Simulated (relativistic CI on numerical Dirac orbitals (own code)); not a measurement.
**Level scheme of Es LXVIII**

Calculated at this level of theory: Dirac-Coulomb-Breit CI, orbitals from a KLI potential per configuration, QED by a radiative potential, unscaled Slater integrals (own radial code, finite nucleus).

Configuration list (outside the closed core [Ar] 3d10): 4s²4p², 4s²4p4d, 4s4p³, 4s²4d², 4p⁴, 4s²4p4f, 4s4p²4d, 4s²4f², 4s4p²4f, 4p²4d², 4s²4d4f, 4s4p4d², 4p³4d, 4p²4f², 4s4p4d4f, 4p³4f, 4s4p4f², 4s²4d5s, 4p²4d4f, 4s²4p5s, 4s²4f5s, 4s²4p5p, 4s4p4d5s, 4p³5s, 4s²4p5d, 4s4p²5s, 4s4p4f5s, 4s²4p5f, 4p²4d5s, 4s²4p5g, 4s4p²5p, 4s²5s², 4p²4f5s, 4s4p²5d, 4s4p²5f, 4s²4p6s. Levels of other configurations are missing.

The lowest level is 4s²4p² ³P0, with 68 % of that term; Hund's rules for 4s²4p² give ³P with J = 0, in agreement.

| No. | Configuration | Term | J | E (10³ cm⁻¹) | % | Landé g | jj configuration (%) |
| --- | --- | --- | --- | --- | --- | --- | --- |
| 1 | 4s²4p² | ³P | 0 | 0.0 | 68 |  | 4p1/2^2 (100) |
| 2 | 4s²4p² | ³P | 1 | 3716.8 | 100 | 1.491 | 4p1/2 4p3/2 (100) |
| 3 | 4s²4p² | ¹D | 2 | 3767.9 | 65 | 1.159 | 4p1/2 4p3/2 (100) |
| 4 | 4s4p³(2P°) | ³P° | 2 | 5081.9 | 48 | 1.509 | 4s 4p3/2 (99) |
| 5 | 4s4p³(2D°) | ³D° | 1 | 5260.8 | 29 | 1.109 | 4s 4p3/2 (94) |
| 6 | 4s²4p4d | ³F° | 2 | 5687.5 | 75 | 0.753 | 4p1/2 4d3/2 (99) |
| 7 | 4s²4p4d | ³D° | 1 | 5937.8 | 48 | 0.844 | 4p1/2 4d3/2 (94) |
| 8 | 4s²4p4d | ³P° | 2 | 6558.3 | 47 | 1.283 | 4p1/2 4d5/2 (99) |
| 9 | 4s²4p4d | ³F° | 3 | 6571.9 | 49 | 1.103 | 4p1/2 4d5/2 (99) |
| 10 | 4s4p²(1S)<2S>4d | ³D | 1 | 7071.4 | 47 | 0.464 | 4s 4p1/2^2 4d3/2 (100) |
| 11 | 4s4p²(1S)<2S>4d | ³D | 2 | 7122.7 | 30 | 1.114 | 4s 4p1/2^2 4d3/2 (99) |
| 12 | 4s²4p² | ³P | 2 | 7525.5 | 65 | 1.318 | 4p3/2^2 (99) |
| 13 | 4s²4p² | ¹S | 0 | 7639.2 | 67 |  | 4p3/2^2 (99) |
| 14 | 4s4p²(1S)<2S>4d | ³D | 3 | 7909.0 | 37 | 1.334 | 4s 4p1/2^2 4d5/2 (98) |
| 15 | 4s4p²(3P)<4P>4d | ³F | 2 | 8011.1 | 26 | 1.035 | 4s 4p1/2^2 4d5/2 (98) |
| 16 | 4s²4p4f | ³G | 3 | 8662.3 | 73 | 0.815 | 4p1/2 4f5/2 (99) |
| 17 | 4s4p³(2D°) | ³D° | 2 | 8734.8 | 49 | 1.549 | 4s 4p1/2 4p3/2^2 (98) |
| 18 | 4s²4p4f | ³F | 2 | 8744.2 | 46 | 0.877 | 4p1/2 4f5/2 (99) |
| 19 | 4s4p³(2D°) | ³D° | 3 | 8851.5 | 97 | 1.318 | 4s 4p1/2 4p3/2^2 (97) |
| 20 | 4s4p³(2P°) | ³P° | 0 | 8918.6 | 95 |  | 4s 4p1/2 4p3/2^2 (95) |
| 21 | 4s²4p4f | ³D | 3 | 8943.3 | 52 | 1.195 | 4p1/2 4f7/2 (98) |
| 22 | 4s²4p4f | ³G | 4 | 8946.8 | 42 | 1.076 | 4p1/2 4f7/2 (99) |
| 23 | 4s4p³(2P°) | ³P° | 1 | 9023.8 | 42 | 1.300 | 4s 4p1/2 4p3/2^2 (95) |
| 24 | 4s4p³(2D°) | ¹D° | 2 | 9035.7 | 70 | 1.084 | 4s 4p1/2 4p3/2^2 (91) |
| 25 | 4s4p³(4S°) | ³S° | 1 | 9058.5 | 36 | 1.334 | 4s 4p1/2 4p3/2^2 (99) |
| 26 | 4s²4p4d | ³D° | 2 | 9615.5 | 48 | 1.050 | 4p3/2 4d3/2 (90) |
| 27 | 4s²4p4d | ³F° | 3 | 9629.6 | 49 | 1.074 | 4p3/2 4d3/2 (97) |
| 28 | 4s²4p4d | ³P° | 0 | 9637.5 | 94 |  | 4p3/2 4d3/2 (94) |
| 29 | 4s²4p4d | ³P° | 1 | 9638.8 | 53 | 1.092 | 4p3/2 4d3/2 (95) |
| 30 | 4s4p²(1S)<2S>4f | ³F° | 2 | 10058.2 | 45 | 0.643 | 4s 4p1/2^2 4f5/2 (99) |

Energies count from the lowest computed level; ° marks odd parity. Percentages are summed over parent terms; the parents shown are those of the largest component, closed shells are left out there, and <> holds an intermediate term. Filled j subshells are mostly left out of the jj labels.

The mean weight of the leading LS term, summed over parents, in these 30 levels is 56 %, and that of the leading jj configuration (from the same eigenvectors) 97 %, so jj coupling describes them better and the LS labels are nominal.

At this charge energies of transitions that change n are usually good to better than 1 %, and those within a shell (Δn = 0) to a few per cent.

LS names give the leading component of a level, which can be under half, so a name can repeat, a term be missing and a line seem to break the LS rules.

Cost: the run behind this took 3.2 s (wall time) on one thread (processor not recorded).
